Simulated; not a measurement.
The input:
Input:
```yaml
crystal:
  periodic: [false, false, false]
  atoms:
    - {symbol: Si, position_ang: [1.57939099, -0.22831290, -0.37213996]}
    - {symbol: N, position_ang: [0.21295467, 0.27471267, 0.43612364]}
    - {symbol: Si, position_ang: [-1.60449880, 0.08479715, 0.14382497]}
    - {symbol: H, position_ang: [1.37230307, -0.99108403, -1.58520431]}
    - {symbol: H, position_ang: [2.88280611, 0.11167872, 0.16188778]}
    - {symbol: H, position_ang: [0.36241125, 0.80974485, 1.28698283]}
    - {symbol: H, position_ang: [-2.05155863, -0.61889996, 1.33975423]}
    - {symbol: H, position_ang: [-1.64636094, -0.69060775, -1.09026078]}
    - {symbol: H, position_ang: [-2.05877417, 1.46539996, 0.03038467]}
basis:
  gaussian:
    orbitals: cc-pV_D+d_Z.json
hamiltonian:
  xc: b3lyp
total_charge: 1
```
The basis file holds cc-pV(D+d)Z in the JSON format of the Basis Set Exchange.

### Question
Predict the number of basis functions from B3LYP/cc-pV(D+d)Z run with an electronic-structure code.

### Answer
90

### Question
What total energy does B3LYP/cc-pV(D+d)Z give?

### Answer
-637.1336 Eh
